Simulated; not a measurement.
Minus the highest occupied eigenvalue as an estimate of the ionisation energy, Cs20+ to Cs39+. The LB94 potential has the -1/r tail that LDA and GGA lack but no energy functional. Calculated with a radial shooting solver on a logarithmic mesh with Libxc functionals: non-relativistic Kohn-Sham, LB94 model potential, spin-polarised, spherical densities, point nucleus; open shells are filled with parallel spins first (spin-orbit coupling, left out, can overturn this in heavy ions); relativity is left out, which matters for an element this heavy.

species      configuration     HOMO  -e(HOMO) (eV)  <r> (bohr)  IE, NIST (eV)       kind
Cs20+    [Ar] 3d10 4s2 4p5  4p down         629.65       0.668            629     theory
Cs21+    [Ar] 3d10 4s2 4p4  4p down         663.94       0.660            666     theory
Cs22+    [Ar] 3d10 4s2 4p3    4p up         701.80       0.656            700     theory
Cs23+    [Ar] 3d10 4s2 4p2    4p up         737.01       0.649            753     theory
Cs24+    [Ar] 3d10 4s2 4p1    4p up         772.74       0.642            791     theory
Cs25+        [Ar] 3d10 4s2       4s         859.13       0.630            875     theory
Cs26+        [Ar] 3d10 4s1    4s up         897.01       0.625          916.1  semi-emp.
Cs27+            [Ar] 3d10       3d         1590.5       0.266           1592     theory
Cs28+             [Ar] 3d9  3d down         1672.5       0.263           1672     theory
Cs29+             [Ar] 3d8  3d down         1755.9       0.260           1757     theory
Cs30+             [Ar] 3d7  3d down         1840.5       0.257           1848     theory
Cs31+             [Ar] 3d6  3d down         1926.4       0.254           1936     theory
Cs32+             [Ar] 3d5    3d up         2032.2       0.250           2029     theory
Cs33+             [Ar] 3d4    3d up         2122.2       0.248           2137     theory
Cs34+             [Ar] 3d3    3d up         2213.5       0.245           2230     theory
Cs35+             [Ar] 3d2    3d up         2306.1       0.242           2329     theory
Cs36+             [Ar] 3d1    3d up         2399.7       0.240           2422     theory
Cs37+                 [Ar]       3p         2660.1       0.273           2683     theory
Cs38+         [Ne] 3s2 3p5  3p down         2743.5       0.271           2767     theory
Cs39+         [Ne] 3s2 3p4  3p down         2827.4       0.269           2859     theory

Reference values: NIST Atomic Spectra Database (exp. = measured, semi-emp. = semi-empirical, theory = theoretical value adopted there). Relativity is left out here, which matters for elements this heavy. Open shells are spherical and high-spin; term and fine-structure splittings are not resolved. For the highly charged ions the gap to NIST does not measure LB94 alone. Relativity, which these runs lack, binds the s electron of Cs26+ more strongly by about 10 eV (Dirac minus Schroedinger energy of a one-electron ion with the same level; inner penetration adds to it), while NIST minus -e(HOMO) is 19.093 eV. Steps in the NIST column where removal passes from j = l + 1/2 to j = l - 1/2 have no counterpart in these runs.

Run times: 20 timed runs behind this took 0.09 to 0.16 s of wall time each (median 0.11 s), on one thread (processor not recorded).
